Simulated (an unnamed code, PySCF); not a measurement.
Energy difference R1 → P1 + P2, each structure at its B3LYP-D3(BJ)/def2-TZVP stationary point, reached from a drawn start (curvature not checked).
R1, CF6Si (SMILES F[C]F.F[Si](F)(F)F) (charge 0, multiplicity 1):
```xyz
8

Si     0.81166     0.81127     0.81209
F      1.72038     1.71904     1.71871
F      1.75104    -0.07701    -0.07560
F     -0.07573     1.75114    -0.07538
F     -0.07483    -0.07569     1.75353
C     -1.07784    -1.07019    -1.07284
F     -1.30671    -2.34161    -0.93175
F     -1.74788    -0.71694    -2.12865
```
P1, SiF4 (SMILES F[Si](F)(F)F) (charge 0, multiplicity 1):
```csv
atom,x (Å),y (Å),z (Å)
Si,0.0000,0.0000,0.0000
F,0.9049,0.9049,0.9049
F,0.9049,-0.9049,-0.9049
F,-0.9049,0.9049,-0.9049
F,-0.9049,-0.9049,0.9049
```
P2, CF2 (SMILES F[C]F) (charge 0, multiplicity 1, Z-matrix in Å and degrees):
```
C
F 1 1.3036
F 1 1.3036 2 104.76
```

P less R. No zero-point or thermal terms. One arrangement of each flexible species, with no search for the lowest. No counterpoise correction.

Programs: the unnamed code with Gaussian orbitals; PySCF for the D3/D4 terms. No computed number here is a measurement.

One of these levels gives 22.6 meV for the reaction energy. Which?
(A) BLYP/def2-TZVPPD
(B) HF/aug-cc-pV(Q+d)Z
(C) PBE-D4/def2-TZVPPD
(D) PBE0/def2-TZVPPD

B, HF/aug-cc-pV(Q+d)Z. The others give 125.2 (PBE-D4/def2-TZVPPD), 7.9 (BLYP/def2-TZVPPD), 77.9 (PBE0/def2-TZVPPD)
